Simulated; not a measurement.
Consider the ligand exchange at the Al–C bond: `C#CO[CH2][AlH][CH3]` + H₂Te → `[CH3][AlH][TeH]` + `C#COC`.

Gas-phase electronic energies from the program, PBE0-D4/def2-TZVP geometries. CCSD(T)/CBS adds triple-zeta CCSD(T) − MP2 to the extrapolated MP2 energy (def2 sets, frozen cores). This one scheme is used for every species. DFT in def2-TZVPP. B3LYP here is the variant with VWN-RPA as its local correlation; programs differ in this. Elements past krypton have def2 core potentials. For Te outer-core shells are correlated without core-valence functions, which leaves a few kJ/mol of doubt a bond. One conformer a species, not always the lowest.

| level | ΔE (kJ/mol) | difference from CCSD(T)/CBS |
| --- | --- | --- |
| PBE-D4 | -104.7 | 9.6 |
| r2SCAN-D4 | -104.4 | 9.9 |
| PBE0-D4 | -110.3 | 4.0 |
| B3LYP-D4 | -113.6 | 0.7 |
| ωB97X-V | -105.9 | 8.4 |
| ωB97M-V | -103.6 | 10.7 |
| B2PLYP | -118.6 | -4.3 |
| PBE | -109.3 | 5.0 |
| r2SCAN | -105.9 | 8.4 |
| PBE0 | -114.3 | 0.0 |
| B3LYP | -120.8 | -6.5 |
| HF/def2-TZVPP | -141.0 | -26.7 |
| MP2/def2-TZVPP | -116.3 | -2.0 |
| SCS-MP2/def2-TZVPP | -116.6 | -2.3 |
| CCSD/def2-TZVPP | -114.7 | -0.4 |
| CCSD(T)/def2-TZVPP | -109.1 | 5.2 |
| HF/def2-QZVPP | -140.0 | -25.7 |
| MP2/def2-QZVPP | -119.0 | -4.7 |
| SCS-MP2/def2-QZVPP | -119.3 | -5.0 |
| HF/CBS(def2) | -139.8 | -25.5 |
| MP2/CBS(def2) | -121.6 | -7.3 |
| CCSD/CBS(def2) | -119.9 | -5.6 |
| CCSD(T)/CBS | -114.3 | 0 |

Largest T1 diagnostic among the species: 0.013.

The D4 term adds +7.2 kJ/mol with B3LYP and +4.0 kJ/mol with PBE0; it sums over pairs of atoms, weighted by their polarisabilities, and B3LYP, whose exchange is more repulsive, gets the larger term. From PBE to PBE0 (25 % exact exchange), in def2-TZVPP and without D4, ΔE moves by −5.0 kJ/mol. In def2-TZVPP, CCSD(T) changes the Hartree–Fock value by +32.0 kJ/mol (the triples alone add +5.6 kJ/mol) and MP2 changes it by +24.7 kJ/mol.

CCSD(T)/CBS has its own doubt, a few kJ/mol and more with outer-core shells, so smaller differences from it don't rank the levels.

Wall-clock times of runs on species here (3 to 13 atoms): PBE-D4/def2-TZVPP single point (4 runs), 0.3 to 5.5 s each on 2 to 4 threads; B97M-V/def2-TZVPP single point (3 runs), 0.9 to 11 s each on 2 threads; MP2/def2-QZVPP single point (2 runs), 17 to 40 s each on 2 to 4 threads; CCSD(T)/def2-TZVPP single point (4 runs), 0.75 s to 17 min each on 2 to 4 threads. They ran on Arm Neoverse V1 or Arm Neoverse V2 (where recorded). Some hosts were shared, so the times are rough. The program was a development build.
